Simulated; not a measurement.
Q: Charge is removed step by step from the 3s down level of neutral chlorine, starting from [Ne] 3s(up 1, down 1) 3p5. Code: a radial shooting solver on a logarithmic mesh with Libxc functionals. Model: scalar-relativistic Kohn-Sham, r2SCAN, spin-polarised, spherical densities, finite nucleus; open shells are filled with parallel spins first; meta-GGA in the generalised Kohn-Sham scheme; Fermi nuclear charge, rms radius 3.3654 fm. At the starting occupation the eigenvalue is -20.902 eV. Estimate the energy to remove one whole electron from this level, the eigenvalue at the end, and how far E(n) bends from a straight line.

A: Delta-SCF 26.177 eV; final eigenvalue -31.529 eV; the deviation from the straight line is -1.334 eV at 0.5 electron removed, the largest on the grid computed. Slater's transition state (half an electron removed) gives 26.160 eV. Integrating minus the eigenvalue over the occupation (Janak's theorem) gives 26.179 eV. In this scalar-relativistic scheme the density is built from large components alone, so the theorem holds only approximately. The mean slope of the eigenvalue, de/dn, is 10.6 eV per electron.

Time and hardware: 9 timed runs behind this took 0.16 to 0.19 s of wall time each (median 0.17 s), on one thread (processor not recorded).
